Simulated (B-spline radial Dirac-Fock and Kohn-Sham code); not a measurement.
## X-ray scattering factor of Bk⁵⁸⁺

System: Bk⁵⁸⁺, configuration [Kr] 4d3.

Method: Dirac-Fock densities. Computed with a radial finite-basis atomic code. f₀ is the Fourier transform of the spherical electron density, S the Waller-Hartree incoherent function, and s = sin θ/λ. The electron scattering factor follows from the Mott-Bethe formula f_e = 0.023934 Å⁻¹·(Z − f₀)/s².

```
s (Å⁻¹)      f₀       S  f_e (Å)
      0  39.000   0.000        –
   0.05  38.975   0.023  555.512
    0.1  38.898   0.093  139.060
   0.15  38.772   0.209   61.939
    0.2  38.597   0.369   34.946
   0.25  38.373   0.571   22.451
    0.3  38.102   0.814   15.663
   0.35  37.787   1.095   11.569
    0.4  37.429   1.411    8.911
   0.45  37.030   1.759    7.088
    0.5  36.593   2.135    5.783
    0.6  35.616   2.960    4.081
    0.7  34.520   3.860    3.052
    0.8  33.332   4.808    2.381
    0.9  32.076   5.781    1.918
      1  30.777   6.763    1.585
    1.1  29.459   7.737    1.336
    1.2  28.143   8.694    1.144
    1.4  25.592  10.534    0.872
    1.6  23.238  12.258    0.690
    1.8  21.145  13.860    0.560
      2  19.330  15.342    0.465
    2.5  15.857  18.519    0.311
      3  13.373  21.031    0.222
    3.5  11.350  23.091    0.167
      4   9.602  24.872    0.131
      5   6.995  27.839    0.086
      6   5.562  30.132    0.061
```

f₀ starts at the number of electrons, 39, and has fallen to half at s ≈ 1.98 Å⁻¹. The sum of ⟨r²⟩ over the electrons is 1.381 bohr². For an ion f_e diverges as s goes to zero, because of the net charge.
